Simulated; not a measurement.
The gradient vanishes at this geometry of Sb4 (charge +1, point group C2v), reached from a start meant as [tetraantimony]+.

```xyz
4

Sb     1.4341    -0.4048    -0.3167
Sb    -0.9810    -1.3018    -1.5413
Sb     0.3313     0.4395     2.1747
Sb    -0.7844     1.2671    -0.3167
```
Charge +1, spin multiplicity 4.

Problem. Minimum or saddle, according to r2SCAN/def2-TZVP with def2 ECPs, unrestricted?

Solution. Minimum. Vibrational wavenumbers (cm⁻¹): 60, 94, 131, 138, 160, 218. At this level the state lies 1.43 eV above the end found at multiplicity 2. At this point <S²> = 3.78. Spin–orbit coupling is left out, which matters for heavy atoms.
